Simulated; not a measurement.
Reactions of `[F][Ti]([F])([F])[Cl]`.

Program: an electronic-structure code. Geometries: PBE0-D4/def2-TZVP. ΔE: electronic, gas phase. CCSD(T)/CBS is the MP2 limit (def2-TZVPP, def2-QZVPP) plus CCSD(T) − MP2 in def2-TZVPP, frozen cores. This one scheme is used for every species. Functionals use def2-TZVPP. def2 core potentials past Kr. For Br, Ga, Ge, I, Se, Ti outer-core shells are correlated without core-valence functions, which leaves a few kJ/mol of doubt a bond. Scalar relativity is left out up to krypton. Each species was taken in one conformer, which may not be the lowest.

| reaction | r2SCAN-D4 (kcal/mol) | CCSD(T)/CBS(def2) (kcal/mol) |
| --- | --- | --- |
| `[F][Ti]([F])([F])[Cl]` + `CC1=CC(C(F)(F)F)=[O+][Ti-]([F])([F])([F])[O]1` → `CC1=CC(C(F)(F)F)=[O+][Ti-]([F])([F])([Cl])[O]1` + `[F][Ti]([F])([F])[F]` | 0.2 | 0.2 |
| `[F][Ti]([F])([F])[Cl]` + `C=C(F)I` → `[F][Ti]([F])([Cl])[I]` + `C=C(F)F` | 5.7 | 7.1 |
| `[F][Ti]([F])([F])[Cl]` + `[Cl][Ga]([Br])[Br]` → `[F][Ti]([F])([Cl])[Br]` + `[F][Ga]([Cl])[Br]` | 15.6 | 14.6 |
| `[F][Ti]([F])([F])[Cl]` + `CB(O)[SeH]` → `[F][Ti]([F])([Cl])[SeH]` + `CB(O)F` | -5.3 | -7.0 |
| `[F][Ti]([F])([F])[Cl]` + `FCI` → `[F][Ti]([F])([Cl])[I]` + `FCF` | 6.5 | 5.9 |
| `[F][Ti]([F])([F])[Cl]` + `O[SiH2]N[SiH](O)Cl` → `[F][Ti]([F])([Cl])[Cl]` + `O[SiH2]N[SiH](O)F` | -6.6 | -8.9 |
| `[F][Ti]([F])([F])[Cl]` + `[CH3][GeH]([F])[SH]` → `[F][Ti]([F])([F])[SH]` + `[CH3][GeH]([F])[Cl]` | 6.8 | 6.7 |
| `[F][Ti]([F])([F])[Cl]` + `OBS` → `[F][Ti]([F])([SH])[Cl]` + `OBF` | -0.3 | -2.9 |
| `[F][Ti]([F])([F])[Cl]` + `[F][Al]([F])[SeH]` → `[F][Ti]([F])([F])[SeH]` + `[F][Al]([F])[Cl]` | 3.6 | 3.0 |
| `[F][Ti]([F])([F])[Cl]` + `CS[Si]Cl` → `C[S][Ti]([F])([F])[Cl]` + `F[Si]Cl` | 2.0 | -2.2 |

Largest T1 diagnostic: 0.025, for `[F][Ti]([F])([SH])[Cl]`, so its coupled-cluster energy is less sure.

Wall-clock times of runs on species here (3 to 18 atoms): PBE0-D4/def2-TZVPP single point (30 runs), 0.45 to 17 s each on 2 to 11 threads, plus one NVIDIA H100 GPU for 5 of the runs; PBE0-D4/def2-TZVP vibrational analysis (26 runs), 7 s to 2.5 min each on 2 to 4 threads, plus one NVIDIA H100 GPU for 2 of the runs. They ran on various AMD EPYC, Arm Neoverse and Intel Xeon processors (where recorded). Some hosts and some GPUs were shared, so the times are rough. The program was a development build.
